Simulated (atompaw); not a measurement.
# How hard is this Au PAW (atompaw) potential?

Au, PAW, made with atompaw 4.2.0.5 (PBE, scalar-relativistic). Core [Kr] 4d10 4f14, reference 5s2 5p6 5d10 6s1 6p0. Waves: 5s (bound); 6s (bound); 5p (bound); 6p (bound, empty); 5d (bound); 5d channel at 0.05 Ry. Local part: troulliermartins scheme with l = 3 at -0.5 Ry, radius 1.75 bohr. Core correction: smooth core density matched at 1.30 bohr. Augmentation charge: besselshape compensation charge, radius 1.70 bohr; PAW radius 1.90 bohr; waves and projectors: bloechl.

The pseudo-atom Hamiltonian at the reference potential is diagonalised in spherical Bessel functions j_l(qr) that vanish at 20 bohr, with q² up to the cutoff. All-electron valence levels (Ry): 5s -7.9650, 6s -0.4235, 5p -4.3939, 6p -0.0566, 5d -0.5055.

Task: How do the lowest levels (Ry) of each channel move with the cutoff, and are there ghosts?

Result:

```json
{"cutoff (Ry)": "8", "s #1": "-4.5370", "s #2": "-0.2907", "p #1": "-1.3566", "p #2": "0.0062", "p #3": "0.0883", "d #1": "0.0428", "d #2": "0.0897", "f #1": "0.1145", "f #2": "0.2429", "Σ f·Δε (mRy)": "30695.6"}
{"cutoff (Ry)": "15", "s #1": "-7.0509", "s #2": "-0.4024", "p #1": "-2.8531", "p #2": "-0.0268", "p #3": "0.0672", "d #1": "-0.2103", "d #2": "0.0696", "f #1": "0.1145", "f #2": "0.2429", "Σ f·Δε (mRy)": "14046.0"}
{"cutoff (Ry)": "21", "s #1": "-7.7963", "s #2": "-0.4185", "p #1": "-3.6691", "p #2": "-0.0432", "p #3": "0.0615", "d #1": "-0.3863", "d #2": "0.0684", "f #1": "0.1145", "f #2": "0.2429", "Σ f·Δε (mRy)": "5883.0"}
{"cutoff (Ry)": "35", "s #1": "-7.9525", "s #2": "-0.4227", "p #1": "-4.3486", "p #2": "-0.0554", "p #3": "0.0581", "d #1": "-0.4857", "d #2": "0.0681", "f #1": "0.1145", "f #2": "0.2429", "Σ f·Δε (mRy)": "495.2"}
{"cutoff (Ry)": "50", "s #1": "-7.9567", "s #2": "-0.4229", "p #1": "-4.3919", "p #2": "-0.0564", "p #3": "0.0579", "d #1": "-0.5035", "d #2": "0.0680", "f #1": "0.1145", "f #2": "0.2429", "Σ f·Δε (mRy)": "48.8"}
{"cutoff (Ry)": "70", "s #1": "-7.9636", "s #2": "-0.4234", "p #1": "-4.3927", "p #2": "-0.0565", "p #3": "0.0579", "d #1": "-0.5054", "d #2": "0.0680", "f #1": "0.1145", "f #2": "0.2429", "Σ f·Δε (mRy)": "10.9"}
{"cutoff (Ry)": "90", "s #1": "-7.9648", "s #2": "-0.4235", "p #1": "-4.3936", "p #2": "-0.0565", "p #3": "0.0579", "d #1": "-0.5054", "d #2": "0.0680", "f #1": "0.1145", "f #2": "0.2429", "Σ f·Δε (mRy)": "2.3"}
{"cutoff (Ry)": "120", "s #1": "-7.9650", "s #2": "-0.4235", "p #1": "-4.3939", "p #2": "-0.0565", "p #3": "0.0579", "d #1": "-0.5055", "d #2": "0.0680", "f #1": "0.1145", "f #2": "0.2429", "Σ f·Δε (mRy)": "0.2"}
{"cutoff (Ry)": "400", "s #1": "-7.9650", "s #2": "-0.4235", "p #1": "-4.3939", "p #2": "-0.0565", "p #3": "0.0579", "d #1": "-0.5055", "d #2": "0.0680", "f #1": "0.1145", "f #2": "0.2429", "Σ f·Δε (mRy)": "0.0"}
```

Result: no extra level below or beside the all-electron valence levels (s, p, d, f tested); 10 mRy is reached at 80 Ry and 1 mRy at 100 Ry.

Timing: the atompaw run behind this took 23 s (wall time) on one thread (processor not recorded).
